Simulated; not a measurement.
Values are calculated unless marked as measured or tabulated.
Ir III, 75 electrons, occupied as [Xe] 4f14 5d7 (the NIST ground configuration). Level of theory: scalar-relativistic Kohn-Sham, r2SCAN, spin-polarised, spherical densities, finite nucleus; open shells are filled with parallel spins first (spin-orbit coupling, left out, can overturn this in heavy ions); meta-GGA in the generalised Kohn-Sham scheme; Fermi nuclear charge, rms radius 5.4032 fm (a radial shooting solver on a logarithmic mesh with Libxc functionals).

Local quantities along the radius. ELF = 1/(1 + alpha^2) is the electron localisation function; alpha = (tau - tau_W)/tau_unif compares the Pauli kinetic energy density with that of the uniform gas (summed over spins); -r V(r) is the screened charge that the Kohn-Sham potential of spin up presents (atomic units). tau is taken from the large components.

r (bohr)	ELF	alpha	-r V(r)
0.001855	0.999	0.02819	76.16
0.002513	0.999	0.03337	75.84
0.003379	0.998	0.04178	75.42
0.00458	0.997	0.05695	74.85
0.006158	0.993	0.08488	74.11
0.008345	0.979	0.1447	73.13
0.01122	0.928	0.2787	71.91
0.01521	0.731	0.6061	70.25
0.02061	0.413	1.193	68.06
0.02771	0.346	1.374	65.61
0.03755	0.573	0.8636	62.52
0.05048	0.740	0.5926	58.84
0.06842	0.617	0.7885	54.30
0.09199	0.351	1.360	49.14
0.1247	0.536	0.9304	43.53
0.1676	0.720	0.6235	37.52
0.2272	0.398	1.230	30.84
0.3054	0.376	1.287	24.63
0.4139	0.711	0.6371	18.64
0.5565	0.575	0.8592	13.43
0.7542	0.320	1.457	9.413
1.014	0.562	0.8829	6.744
1.374	0.622	0.7792	4.804
1.848	0.392	1.244	3.612
2.504	0.145	2.424	2.880
3.367	0.027	6.054	2.460
4.563	0.001	26.75	2.217
6.134	0.000	235.8	2.059

On this mesh the ELF has minima near r = 0.024, 0.092, 0.26, 0.75 bohr, which separate the shells, and maxima near 0.050 (0.74), 0.17 (0.72), 0.41 (0.71), 1.2 (0.65).

The calculation behind this took 0.25 s of wall time on one thread (processor not recorded).
